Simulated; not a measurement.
Isolated molecules relaxed with PBE0-D4/def2-TZVP; ΔE leaves out vibrations. CBS: MP2 limit from def2 TZ/QZ plus the TZ coupled-cluster correction, frozen cores. This one scheme is used for every species. DFT in def2-TZVPP. B3LYP here is the variant with VWN-RPA as its local correlation; programs differ in this. HSE06 is defined as in plane-wave codes. One conformer a species, not always the lowest.

Reaction (ligand exchange at the Al–C bond): `[CH3][AlH][Cl]` + dimethylamine → `C[N](C)[AlH][Cl]` + CH₄

`[CH3][AlH][Cl]`:

Z-matrix (Å, degrees):
```
C
Al 1 1.938
H 1 1.091 2 112.6
H 1 1.095 2 110.5 3 121.1
H 1 1.095 2 110.6 3 -121.2
Cl 2 2.105 1 119.4 3 0.3
H 2 1.579 1 124.6 3 -179.6
```

`CNC`:

Cartesian coordinates in Å:
```
C 0.344 -1.095 -0.379
N -0.470 0.090 -0.525
C -0.339 0.999 0.590
H 0.255 -1.721 -1.269
H -0.014 -1.680 0.473
H 1.414 -0.886 -0.208
H -0.232 0.566 -1.385
H -0.734 0.526 1.494
H -0.926 1.901 0.407
H 0.702 1.300 0.804
```

`C[N](C)[AlH][Cl]`:

Cartesian coordinates in Å:
```
C 0.535 1.270 -0.224
N 0.011 -0.052 0.021
C -1.354 -0.201 -0.424
Al 0.891 -1.379 0.776
Cl 2.873 -1.037 1.382
H -0.057 2.037 0.295
H 1.567 1.349 0.123
H 0.518 1.515 -1.296
H -1.721 -1.211 -0.225
H -1.448 -0.018 -1.504
H -2.024 0.505 0.087
H 0.210 -2.779 0.990
```

CH₄:

Z-matrix (Å, degrees):
```
C
H 1 1.090
H 1 1.090 2 109.5
H 1 1.090 2 109.5 3 -120.0
H 1 1.090 2 109.5 3 120.0
```

```csv
level,ΔE (kcal/mol),difference from CCSD(T)/CBS
PBE-D4,-22.9,1.1
B97M-V,-24.0,0.0
PBE0-D4,-22.7,1.3
B3LYP-D4,-24.5,-0.5
BHLYP-D4,-24.5,-0.5
ωB97M-V,-23.1,0.9
PBE,-21.7,2.3
revPBE,-20.7,3.3
r2SCAN,-23.7,0.3
HSE06,-21.6,2.4
BHLYP,-23.0,1.0
CAM-B3LYP,-23.2,0.8
CCSD/def2-SVP,-25.3,-1.3
HF/def2-TZVPP,-22.2,1.8
CCSD/def2-TZVPP,-23.9,0.1
CCSD(T)/def2-TZVPP,-24.4,-0.4
CCSD(T)/CBS,-24.0,0
```

Largest T1 diagnostic among the species: 0.011.

In def2-TZVPP, CCSD(T) changes the Hartree–Fock value by −2.2 kcal/mol (the triples alone add −0.5 kcal/mol) and MP2 changes it by −3.1 kcal/mol. The D4 term adds −1.9 kcal/mol with B3LYP and −1.0 kcal/mol with PBE0; it sums over pairs of atoms, weighted by their polarisabilities, and B3LYP, whose exchange is more repulsive, gets the larger term.

CCSD(T)/CBS has its own doubt, a few kJ/mol and more with outer-core shells, so smaller differences from it don't rank the levels.

Wall-clock times of runs on species here (5 to 12 atoms): CCSD(T)/def2-SVP single point (4 runs), 0.2 to 4.3 s each; PBE-D4/def2-TZVPP single point (4 runs), 0.3 to 2.4 s each; B3LYP-D4/def2-TZVPP single point (4 runs), 0.4 to 4.6 s each; B97M-V/def2-TZVPP single point (4 runs), 1 to 9.5 s each; PBE0-D4/def2-TZVP relaxation (4 runs), 0.85 to 23 s each; PBE0-D4/def2-TZVP vibrational analysis (4 runs), 1.7 s to 2.5 min each. They ran on 2 to 4 threads of Arm Neoverse V2 (where recorded). Some hosts were shared with other jobs. The program was a development build.
